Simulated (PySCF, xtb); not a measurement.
Al2(mu-OMe)2(OH)4 (C2H10Al2O6), SMILES C[O][Al]([OH])[OH].C[O][Al]([OH])[OH] (of the two monomers; the molecule is their bridged dimer), neutral, multiplicity 1.

GFN2-xTB (xtb) at its own geometry gives an orbital gap of 7.19 eV and a dipole moment of 0.01 D.

The structure is a stationary point at B3LYP-D3(BJ)/def2-SVP. The isomer is the one that the SMILES or the coordinates give; other isomers of the formula were not compared. The values are those of a single conformer.

What does PBE/def2-SVP (PySCF) give? (The exact figures need the calculation; the answer reports its results.)

gap 5.84 eV (levels -6.32 and -0.48 eV), dipole 0.00 D.
